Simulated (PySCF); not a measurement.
## W(CNH)(CO)5: computed shieldings and shifts

W(CNH)(CO)5, C6HNO5W, point group C4v.

Cartesian coordinates in Å; atom numbers follow the order of the lines, from 1:
```xyz
14

W    -0.003   -0.002   -0.320
C    -0.002   -0.008    1.790
N    -0.002   -0.013    2.963
H     0.002   -0.017    3.964
C     0.000    0.003   -2.377
O     0.003    0.005   -3.523
C     2.065   -0.015   -0.305
O     3.209   -0.021   -0.293
C    -2.070    0.011   -0.313
O    -3.214    0.019   -0.307
C     0.012    2.066   -0.304
O     0.020    3.210   -0.296
C    -0.016   -2.069   -0.319
O    -0.024   -3.213   -0.317
```

GIAO calculations in PySCF 2.14.0 with density-fitted response routines on the PBE0-D3(BJ)/def2-SVP structure: isolated species, scalar relativity only through the core potential, equivalent atoms averaged; basis pcSseg-1 (def2-TZVP on W).

**Question.** Give the isotropic shieldings (ppm) with KT2, PBE0.

**Answer.** 
```
             atoms                         environment    KT2   PBE0
                O6                  oxygen bonded to C  -60.8  -78.1
    O8/O10/O12/O14                  oxygen bonded to C  -59.3  -77.5
                N3             nitrogen bonded to C, H  103.8   91.9
                C5               carbon bonded to O, W   -7.5  -29.1
     C7/C9/C11/C13               carbon bonded to O, W   -6.8  -28.6
                C2               carbon bonded to N, W   30.0    9.7
                H4  hydrogen on a nitrogen bonded to C  26.64  27.12
HOMO–LUMO gap (eV)                                   –   3.43   5.00
```

**Question.** And the chemical shifts, against references computed in the same way?

**Answer.** 
| atoms | nucleus, reference | KT2 | PBE0 |
| --- | --- | --- | --- |
| O6 | ¹⁷O, H2O | 391.4 | 412.6 |
| O8/O10/O12/O14 | ¹⁷O, H2O | 390.0 | 412.0 |
| N3 | ¹⁵N, NH3 | 160.5 | 173.8 |
| C5 | ¹³C, TMS | 190.7 | 213.5 |
| C7/C9/C11/C13 | ¹³C, TMS | 190.1 | 213.0 |
| C2 | ¹³C, TMS | 153.3 | 174.7 |
| H4 | ¹H, TMS | 4.54 | 4.14 |

**Question.** Which part of the shielding of O6 depends on the functional?

**Answer.** Diamagnetic: KT2 402, PBE0 400 ppm; paramagnetic: KT2 -463, PBE0 -478 ppm. The diamagnetic part, set mainly by inner electrons, hardly moves; the paramagnetic part goes with low-lying magnetically allowed excitations and carries the spread.

W is described by an effective core potential, so it has no shielding of its own here; spin–orbit effects on the atoms bonded to it, which can be large, are absent, and the values of these neighbours are rough. Unscaled 17O shifts of doubly bonded oxygen tend to come out too high, by tens of ppm or more. Experimental scales use liquid or dissolved standards, which lie at an offset from isolated NH3 (liquid NH3: subtract about 20 ppm) and H2O (liquid H2O: subtract about 36 ppm). Unscaled 15N shifts of sp2 nitrogen come out 20 to 40 ppm too high even then.

Wall-clock times with 14 atoms in the input: KT2/pcSseg-1 W:def2-TZVP NMR shielding, 3 min; PBE0/pcSseg-1 W:def2-TZVP NMR shielding, 3.1 min. They ran on one thread of AMD EPYC. The times give a sense of scale, and aren't a controlled comparison. The hosts were shared with other jobs, which can slow a run.
